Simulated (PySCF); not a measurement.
Isomers of C7H14SSi, one conformer each; single-point electronic energies without zero-point terms and without any empirical dispersion term.

Level: PBE0/pcSseg-1 in PySCF, non-relativistic, each on one gas-phase PBE0-D3(BJ)/def2-SVP geometry that isn't relaxed in the solvent. The solvent is an IEF-PCM continuum (Bondi radii, 1.10 Å for H, scaled by 1.2). The model holds no explicit solvent molecules, cavitation or dispersion.

```tsv
isomer	relative energy, gas (kJ/mol)	dipole (D)
`[SiH3]SC1=CCCCCC1`	0.0	1.98
`[SiH3]S[C@@H]1C[C@H]2CCC[C@H]21`	5.8	1.92
`[SiH3]S[C@H]1CC=CCCC1`	10.8	1.95
`[SiH3]S[C@@H]1CC[C@H]2C[C@@H]1C2`	20.6	1.88
`[SiH3]S[C@H]1C[C@H]2C[C@H](C2)C1`	21.9	1.86
`[C@@H]1(S[SiH3])CC21CCCC2`	24.1	1.78
`CC(CS[SiH2]C#C)(C)C`	96.8	1.87
```

**Question.** How do the relative energies look in chloroform (ε = 4.711)?

**Answer.** 
| isomer | relative energy, solvent (kJ/mol) | E(solvent) − E(gas) (kJ/mol) | dipole in solvent (D) |
| --- | --- | --- | --- |
| `[SiH3]SC1=CCCCCC1` | 0.0 | -7.1 | 2.47 |
| `[SiH3]S[C@@H]1C[C@H]2CCC[C@H]21` | 5.4 | -7.4 | 2.36 |
| `[SiH3]S[C@H]1CC=CCCC1` | 8.6 | -9.3 | 2.41 |
| `[SiH3]S[C@@H]1CC[C@H]2C[C@@H]1C2` | 20.1 | -7.5 | 2.36 |
| `[SiH3]S[C@H]1C[C@H]2C[C@H](C2)C1` | 21.4 | -7.6 | 2.31 |
| `[C@@H]1(S[SiH3])CC21CCCC2` | 24.1 | -7.1 | 2.23 |
| `CC(CS[SiH2]C#C)(C)C` | 91.1 | -12.7 | 2.37 |

The order is unchanged. Conformers: `[SiH3:1][S:2][C:3]1=[CH:4][CH2:5][CH2:6][CH2:7][CH2:8][CH2:9]1` with Si1–S2–C3–C4 103°, C3–C4–C5–C6 -60°, C4–C5–C6–C7 74°, C5–C6–C7–C8 -63°, C6–C7–C8–C9 64°; `[SiH3:1][S:2][C@@H:3]1[CH2:4][C@H:5]2[CH2:6][CH2:7][CH2:8][C@@H:9]12` with Si1–S2–C3–C4 176°, S2–C3–C4–C5 -124°, C3–C4–C5–C6 -103°, C4–C5–C6–C7 76°, C5–C6–C7–C8 37°; `[SiH3:1][S:2][C@H:3]1[CH2:4][CH:5]=[CH:6][CH2:7][CH2:8][CH2:9]1` with Si1–S2–C3–C4 -58°, S2–C3–C4–C5 -160°, C3–C4–C5–C6 -58°, C5–C6–C7–C8 57°, C6–C7–C8–C9 -73°; `[SiH3:1][S:2][C@@H:3]1[CH2:4][CH2:5][C@H:6]2[CH2:7][C@@H:8]1[CH2:9]2` with Si1–S2–C3–C4 -62°; `[SiH3:1][S:2][C@H:3]1[CH2:4][C@H:5]2[CH2:6][C@H:7]([CH2:8]2)[CH2:9]1` with Si1–S2–C3–C4 166°; `[SiH3:1][S:2][C@@H:3]1[CH2:4][C:5]12[CH2:6][CH2:7][CH2:8][CH2:9]2` with Si1–S2–C3–C4 153°, S2–C3–C4–C5 -114°, C3–C4–C5–C6 110°, C4–C5–C6–C7 167°, C5–C6–C7–C8 8°; `[CH:1]#[C:2][SiH2:3][S:4][CH2:5][C:6]([CH3:7])([CH3:8])[CH3:9]` with C2–Si3–S4–C5 59°, Si3–S4–C5–C6 -173°. `CC(CS[SiH2]C#C)(C)C` gains most from the continuum, while `[SiH3]SC1=CCCCCC1` has the largest gas-phase dipole. The gains span 5.6 kJ/mol, the gas-phase energies 96.8 kJ/mol.

Run times: 14 timed runs behind this (PBE0/pcSseg-1 NMR shielding; inputs of 23 atoms) needed 44 s to 2.2 min of wall time each (median 56 s), on one thread of various Arm Neoverse processors. The hosts were shared with other jobs.
